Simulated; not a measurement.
Q: Spin polarisation of the 6s1 shell in the ytterbium ion Yb+. Start: [Xe] 4f14 6s(up 0.5, down 0.5); electrons of 6s are moved from spin down to spin up, other shells keep equal spins. All-electron calculation, scalar-relativistic Kohn-Sham, LDA (Slater exchange, Perdew-Wang correlation), spin-polarised, spherical densities, point nucleus. Program: a radial shooting solver on a logarithmic mesh with Libxc functionals. Estimate the energy gained and the exchange splitting at a moment of 1 Bohr magnetons.

A: At moment 1 the spin-polarisation energy is -0.196 eV and the 6s exchange splitting 0.808 eV, that is 0.808 eV per Bohr magneton; E = -I m^2/4 would give I = 0.784 eV.

Cost: of two timed runs behind this, the shorter needed 0.44 s of wall time and the longer 0.46 s, on one thread (processor not recorded).
